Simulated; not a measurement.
Rn III, configuration [Hg] 6p4 (the NIST ground configuration).

Method: scalar-relativistic Kohn-Sham, r2SCAN, spin-polarised, spherical densities, finite nucleus; open shells are filled with parallel spins first (spin-orbit coupling, left out, can overturn this in heavy ions); meta-GGA in the generalised Kohn-Sham scheme; Fermi nuclear charge, rms radius 5.6915 fm; computed with a radial shooting solver on a logarithmic mesh with Libxc functionals.

Energy parts (hartree):
part                       energy
total                 -23549.0439
kinetic                26986.2884
electron-nucleus      -59005.6175
Hartree                 8889.7515
exchange-correlation    -419.4664

Orbitals (lengths in bohr, moments of r in powers of bohr):
[
 {"orbital": "1s up", "occ.": "1", "eigenvalue (hartree)": "-3626.760", "<r^4>": "2.787e-07", "<1/r>": "109.2", "<r^2>": "0.0003154"},
 {"orbital": "1s down", "occ.": "1", "eigenvalue (hartree)": "-3626.757", "<r^4>": "2.787e-07", "<1/r>": "109.2", "<r^2>": "0.0003154"},
 {"orbital": "2s up", "occ.": "1", "eigenvalue (hartree)": "-662.2541", "<r^4>": "0.00003937", "<1/r>": "25.72", "<r^2>": "0.004752"},
 {"orbital": "2s down", "occ.": "1", "eigenvalue (hartree)": "-662.2537", "<r^4>": "0.00003937", "<1/r>": "25.72", "<r^2>": "0.004752"},
 {"orbital": "2p up", "occ.": "3", "eigenvalue (hartree)": "-561.7519", "<r^4>": "0.00003380", "<1/r>": "22.18", "<r^2>": "0.004120"},
 {"orbital": "2p down", "occ.": "3", "eigenvalue (hartree)": "-561.7503", "<r^4>": "0.00003380", "<1/r>": "22.18", "<r^2>": "0.004120"},
 {"orbital": "3s up", "occ.": "1", "eigenvalue (hartree)": "-163.4585", "<r^4>": "0.001397", "<1/r>": "9.532", "<r^2>": "0.03043"},
 {"orbital": "3s down", "occ.": "1", "eigenvalue (hartree)": "-163.4575", "<r^4>": "0.001397", "<1/r>": "9.532", "<r^2>": "0.03043"},
 {"orbital": "3p up", "occ.": "3", "eigenvalue (hartree)": "-134.9257", "<r^4>": "0.001598", "<1/r>": "8.514", "<r^2>": "0.03193"},
 {"orbital": "3p down", "occ.": "3", "eigenvalue (hartree)": "-134.9245", "<r^4>": "0.001598", "<1/r>": "8.514", "<r^2>": "0.03193"},
 {"orbital": "3d up", "occ.": "5", "eigenvalue (hartree)": "-107.4842", "<r^4>": "0.001231", "<1/r>": "7.947", "<r^2>": "0.02653"},
 {"orbital": "3d down", "occ.": "5", "eigenvalue (hartree)": "-107.4829", "<r^4>": "0.001231", "<1/r>": "7.947", "<r^2>": "0.02653"},
 {"orbital": "4s up", "occ.": "1", "eigenvalue (hartree)": "-39.81658", "<r^4>": "0.02948", "<1/r>": "4.122", "<r^2>": "0.1434"},
 {"orbital": "4s down", "occ.": "1", "eigenvalue (hartree)": "-39.81398", "<r^4>": "0.02948", "<1/r>": "4.121", "<r^2>": "0.1434"},
 {"orbital": "4p up", "occ.": "3", "eigenvalue (hartree)": "-30.43703", "<r^4>": "0.03995", "<1/r>": "3.683", "<r^2>": "0.1650"},
 {"orbital": "4p down", "occ.": "3", "eigenvalue (hartree)": "-30.43443", "<r^4>": "0.03994", "<1/r>": "3.683", "<r^2>": "0.1650"},
 {"orbital": "4d up", "occ.": "5", "eigenvalue (hartree)": "-20.06629", "<r^4>": "0.05221", "<1/r>": "3.318", "<r^2>": "0.1830"},
 {"orbital": "4d down", "occ.": "5", "eigenvalue (hartree)": "-20.06330", "<r^4>": "0.05218", "<1/r>": "3.318", "<r^2>": "0.1830"},
 {"orbital": "4f up", "occ.": "7", "eigenvalue (hartree)": "-8.78382", "<r^4>": "0.07210", "<1/r>": "2.950", "<r^2>": "0.1964"},
 {"orbital": "4f down", "occ.": "7", "eigenvalue (hartree)": "-8.78043", "<r^4>": "0.07205", "<1/r>": "2.950", "<r^2>": "0.1963"},
 {"orbital": "5s up", "occ.": "1", "eigenvalue (hartree)": "-8.27249", "<r^4>": "0.6270", "<1/r>": "1.783", "<r^2>": "0.6645"},
 {"orbital": "5s down", "occ.": "1", "eigenvalue (hartree)": "-8.26479", "<r^4>": "0.6280", "<1/r>": "1.782", "<r^2>": "0.6652"},
 {"orbital": "5p up", "occ.": "3", "eigenvalue (hartree)": "-5.53690", "<r^4>": "1.062", "<1/r>": "1.540", "<r^2>": "0.8535"},
 {"orbital": "5p down", "occ.": "3", "eigenvalue (hartree)": "-5.53191", "<r^4>": "1.058", "<1/r>": "1.539", "<r^2>": "0.8532"},
 {"orbital": "5d up", "occ.": "5", "eigenvalue (hartree)": "-2.47288", "<r^4>": "2.799", "<1/r>": "1.222", "<r^2>": "1.324"},
 {"orbital": "5d down", "occ.": "5", "eigenvalue (hartree)": "-2.46329", "<r^4>": "2.700", "<1/r>": "1.227", "<r^2>": "1.307"},
 {"orbital": "6s up", "occ.": "1", "eigenvalue (hartree)": "-1.54231", "<r^4>": "20.15", "<1/r>": "0.7090", "<r^2>": "3.724"},
 {"orbital": "6s down", "occ.": "1", "eigenvalue (hartree)": "-1.47308", "<r^4>": "19.59", "<1/r>": "0.7195", "<r^2>": "3.662"},
 {"orbital": "6p up", "occ.": "3", "eigenvalue (hartree)": "-0.95947", "<r^4>": "45.83", "<1/r>": "0.5687", "<r^2>": "5.581"},
 {"orbital": "6p down", "occ.": "1", "eigenvalue (hartree)": "-0.88227", "<r^4>": "48.25", "<1/r>": "0.5675", "<r^2>": "5.675"}
]

The highest occupied level is 6p down at -24.008 eV. For comparison, the ionisation energy in NIST's Atomic Spectra Database is 29 eV (semi-empirical). In exact Kohn-Sham theory the highest level is minus the ionisation energy, but local and semilocal functionals leave it too shallow, through self-interaction and a potential that decays too fast; potentials with the right tail come closer. Summed over all electrons, <r^2> = 55.82 bohr^2, which gives a Langevin (diamagnetic) susceptibility term of -44.2 x 10^-6 cm^3/mol. The electron density at the nucleus is 4.092e+06 e/bohr^3 (large components only). The density falls to 0.001 e/bohr^3 at r = 3.99 bohr. Spin moment in Bohr magnetons: 2.

Time and hardware: the run behind this took 0.26 s of wall time on one thread (processor not recorded).
